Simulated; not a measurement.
Input (CCSD(T)/aug-cc-pV(D+d)Z):
A basis named .json is the Basis Set Exchange file of that set.

Input:
```yaml
crystal:
  periodic: [false, false, false]
  atoms:
    - {symbol: Al, position_ang: [-0.00000000, -0.00000000, -0.11870982]}
    - {symbol: H, position_ang: [0.00000000, 0.00000000, 1.54322771]}
basis:
  gaussian:
    orbitals: aug-cc-pV_D+d_Z.json
magnetization: {spin_polarized: false}
correlation: {method: ccsd_t, electrons: outside_noble_gas}
output: {forces: true}
```

Output:

```
Functional definition: HF
integrals: 0.01 GiB planned
425 factors; integrals over basis functions are off by at most 6.7e-4 eV
mean field: 0.06 GiB planned
mean field evaluation 1: about -6597.2073 eV, gradient 6.9e0 eV
mean field evaluation 2: about -6597.2073 eV, gradient 6.9e0 eV
mean field evaluation 4: about -6597.5602 eV, gradient 4.9e-1 eV
mean field evaluation 8: about -6597.5634 eV, gradient 1.7e-4 eV
mean field evaluation 16: about -6584.4191 eV, gradient 1.6e1 eV
mean field evaluation 32: about -6591.0412 eV, gradient 8.7e-2 eV
mean field -6597.56337318 eV, -242.4559819754 hartree, gradient 1.1e-6 eV, S^2 0.000000; 3 other end points of the search recorded, 0 dependent functions left out; unrestricted orbitals would lower it
determinant -6597.56337318 eV, -242.4559819754 hartree, with singles and doubles -6599.67373928 eV, -242.5335364989 hartree
determinant -6591.03996616 eV, -242.2162511892 hartree, with singles and doubles -6593.48081452 eV, -242.3059507119 hartree
5 core orbitals not correlated
reference -6597.56337318 eV, -242.4559819754 hartree; 2, 2 occupied and 34, 34 virtual orbitals, 425 factors
densities: 0.07 GiB planned
second order -1.48178165 eV of doubles, -0.00000000 eV of singles
coupled cluster: 0.07 GiB planned
cycle   1  -2.08970078 eV  change   -3.2e-2 eV  update   1.5e-2
cycle   2  -2.09125483 eV  change   -1.6e-3 eV  update   4.8e-3
cycle   3  -2.09349622 eV  change   -2.2e-3 eV  update   1.6e-3
cycle   4  -2.09419096 eV  change   -6.9e-4 eV  update   4.9e-4
cycle   5  -2.09436643 eV  change   -1.8e-4 eV  update   2.1e-4
cycle   6  -2.09439719 eV  change   -3.1e-5 eV  update   7.1e-5
cycle   7  -2.09439774 eV  change   -5.5e-7 eV  update   2.4e-5
cycle   8  -2.09439231 eV  change    5.4e-6 eV  update   7.9e-6
cycle   9  -2.09438823 eV  change    4.1e-6 eV  update   2.6e-6
cycle  10  -2.09438713 eV  change    1.1e-6 eV  update   8.0e-7
perturbative correction -0.03145897 eV, -0.0011560957 hartree
the calculation of the forces begins
Total energy: -6599.68921928 eV, -242.5341053784 hartree
Atom 0 at    -0.000000    -0.000000    -0.118710 Å, force    -0.000000    -0.000000     0.019370 eV/Å
Atom 1 at     0.000000     0.000000     1.543228 Å, force    -0.000000     0.000000    -0.019370 eV/Å
Dipole moment:     0.000000     0.000000    -0.040743 e Å
```
